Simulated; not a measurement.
Reactions of C₂H₄BClS, SMILES `BSC(=C)Cl`.

Computed with an electronic-structure code on PBE0-D4/def2-TZVP structures; ΔE is electronic, products minus reactants. CCSD(T)/CBS is the MP2 limit (def2-TZVPP, def2-QZVPP) plus CCSD(T) − MP2 in def2-TZVPP, frozen cores. This one scheme is used for every species. Double bonds are as drawn, so ΔE can hold a change between cis and trans. Functionals use def2-TZVPP. For Ga, Ge outer-core shells are correlated without core-valence functions, which leaves a few kJ/mol of doubt a bond. Scalar relativity is left out up to krypton. Each species was taken in one conformer, which may not be the lowest.

| reaction | ωB97M-V (kJ/mol) | PBE0-D4 (kJ/mol) | CCSD(T)/CBS(def2) (kJ/mol) |
| --- | --- | --- | --- |
| `BSC(=C)Cl` + `[SiH3]S[CH2][GeH3]` → `BS[CH2][GeH3]` + `C=C(Cl)S[SiH3]` | -10 | -8 | -8 |
| `BSC(=C)Cl` + H₂ → `BSC=C` + HCl | -89 | -86 | -90 |
| `BSC(=C)Cl` + `[OH][Al]([Cl])[Cl]` → `B[O][Al]([Cl])[Cl]` + `C=C(S)Cl` | -40 | -30 | -36 |
| `BSC(=C)Cl` + `C/C=C(/C)F` → `BC/C=C(/C)F` + `C=C(S)Cl` | 88 | 89 | 94 |
| `BSC(=C)Cl` + `[SiH3][GeH2][SiH3]` → `[BH2][GeH2][SiH3]` + `C=C(Cl)S[SiH3]` | 73 | 80 | 71 |
| `BSC(=C)Cl` + SiH₄ → `BSC(=C)[SiH3]` + HCl | -68 | -65 | -71 |
| `BSC(=C)Cl` → `SB1CC1Cl` | -13 | -19 | 0 |
| `BSC(=C)Cl` + `[SH][GeH3]` → `B[S][GeH3]` + `C=C(S)Cl` | 3 | 5 | 3 |
| `BSC(=C)Cl` + `COCN` → `BNCOC` + `C=C(S)Cl` | -49 | -42 | -45 |
| `BSC(=C)Cl` + `[CH3][GaH][SiH3]` → `[BH2][GaH][CH3]` + `C=C(Cl)S[SiH3]` | 77 | 86 | 76 |

Largest T1 diagnostic: 0.014, for `BSC(=C)[SiH3]`.

Wall-clock times of runs on species here (2 to 14 atoms): PBE0-D4/def2-TZVPP single point (23 runs), 0.05 to 4.9 s each; wB97M-V/def2-TZVPP single point (23 runs), 0.15 to 17 s each; MP2/def2-QZVPP single point (18 runs), 6 to 32 s each; PBE0-D4/def2-TZVP vibrational analysis (17 runs), 0.15 s to 3.5 min each. They ran on 2 to 4 threads of various AMD EPYC, Arm Neoverse and Intel Xeon processors (where recorded). Some hosts were shared with other jobs. The program was a development build.
